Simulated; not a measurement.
Program: an electronic-structure code.

input.yaml

```yaml
crystal:
  periodic: [false, false, false]
  atoms:
    - { symbol: Si, position_ang: [-0.030105, -0.026063, 0.030895] }
    - { symbol: H, position_ang: [-0.043078, 0.510976, 1.438378] }
    - { symbol: H, position_ang: [1.226226, 0.090281, -0.760152] }
    - { symbol: O, position_ang: [-1.053032, 0.998888, -0.820525] }
    - { symbol: H, position_ang: [-1.752193, 1.399581, -0.271026] }
    - { symbol: O, position_ang: [-0.830095, -1.516199, -0.105173] }
    - { symbol: H, position_ang: [-1.531307, -1.442483, -0.785691] }
    - { symbol: O, position_ang: [1.261278, -1.624604, 1.111437] }
    - { symbol: H, position_ang: [0.637907, -2.252498, 0.658849] }
    - { symbol: H, position_ang: [0.9424, -1.60708, 2.038308] }
basis:
  gaussian: { orbitals: "6-31G*" }
hamiltonian:
  xc: lda
neb:
  order_check: false
  images: 3
  f_tol: 0.03
  max_iterations: 8
  climbing: true
  final_atoms:
    - { symbol: Si, position_ang: [0.08344808, -0.50664703, -0.61929532] }
    - { symbol: H, position_ang: [0.08544922, 0.00569932, 2.3170667] }
    - { symbol: H, position_ang: [0.84690334, -0.15390479, -1.85080513] }
    - { symbol: O, position_ang: [-0.29315507, 0.80786989, 0.30775271] }
    - { symbol: H, position_ang: [-1.25802939, 0.96604823, 0.34677509] }
    - { symbol: O, position_ang: [-1.400025, -1.15398387, -0.96239995] }
    - { symbol: H, position_ang: [-1.39961364, -2.03285635, -1.38779679] }
    - { symbol: O, position_ang: [1.08603805, -1.50219769, 0.21718829] }
    - { symbol: H, position_ang: [0.89044045, -1.53356168, 1.17676376] }
    - { symbol: H, position_ang: [0.18654495, -0.36566704, 2.99005063] }
  initial_path:
    images:
      - { positions_ang: [[-0.030105, -0.026063, 0.030895], [-0.043078, 0.510976, 1.438378], [1.226226, 0.090281, -0.760152], [-1.053032, 0.998888, -0.820525], [-1.752193, 1.399581, -0.271026], [-0.830095, -1.516199, -0.105173], [-1.531307, -1.442483, -0.785691], [1.261278, -1.624604, 1.111437], [0.637907, -2.252498, 0.658849], [0.9424, -1.60708, 2.038308]] }
      - { positions_ang: [[-0.01862026, -0.01097419, 0.01833619], [-0.0022755, 0.24331658, 1.62667775], [1.29159267, 0.05217704, -0.63753071], [-0.93354379, 1.19059811, -0.66617551], [-1.76452866, 1.27650238, -0.49232507], [-0.82031521, -1.43767401, -0.33010453], [-1.38810804, -1.64004016, -0.28232404], [1.15248866, -1.59883581, 0.84523017], [0.55721173, -2.32854248, 0.57728546], [0.75409939, -1.21572846, 1.87623029]] }
      - { positions_ang: [[-0.00713551, 0.00411461, 0.00577738], [0.03852701, -0.02434283, 1.81497751], [1.35695934, 0.01407308, -0.51490942], [-0.81405558, 1.38230821, -0.51182601], [-1.77686431, 1.15342375, -0.71362414], [-0.81053543, -1.35914902, -0.55503606], [-1.24490907, -1.83759731, 0.22104292], [1.04369931, -1.57306762, 0.57902333], [0.47651645, -2.40458696, 0.49572192], [0.56579879, -0.82437692, 1.71415257]] }
      - { positions_ang: [[0.03815628, -0.25126621, -0.30675897], [0.06198812, -0.00932176, 2.0660221], [1.10193134, -0.06991585, -1.18285727], [-0.55360532, 1.09508905, -0.10203665], [-1.51744685, 1.05973599, -0.18342453], [-1.10528021, -1.25656644, -0.758718], [-1.32226136, -1.93522683, -0.58337694], [1.06486868, -1.53763265, 0.39810581], [0.68347845, -1.96907432, 0.83624284], [0.37617187, -0.59502198, 2.3521016]] }
      - { positions_ang: [[0.08344808, -0.50664703, -0.61929532], [0.08544922, 0.00569932, 2.3170667], [0.84690334, -0.15390479, -1.85080513], [-0.29315507, 0.80786989, 0.30775271], [-1.25802939, 0.96604823, 0.34677509], [-1.400025, -1.15398387, -0.96239995], [-1.39961364, -2.03285635, -1.38779679], [1.08603805, -1.50219769, 0.21718829], [0.89044045, -1.53356168, 1.17676376], [0.18654495, -0.36566704, 2.99005063]] }
  spring: -5.0
```

Launched with:

```bash
$ dft run input.yaml --threads 1 --pin off --max-ram 2048MiB --backend cpu --events-out ev --progress --plain --runs-dir out
```

Question: What does the program answer?

Answer: The input was rejected before any iteration.

```
Error: invalid value for `neb.spring`: must be finite and > 0; got -5 eV/Å²
```

Run time: the LDA/6-31G* path search behind this (10 atoms in its input) lasted 0.03 s of wall time on one thread of Arm Neoverse V1. The host was shared, so the time is rough. The program was a development build.
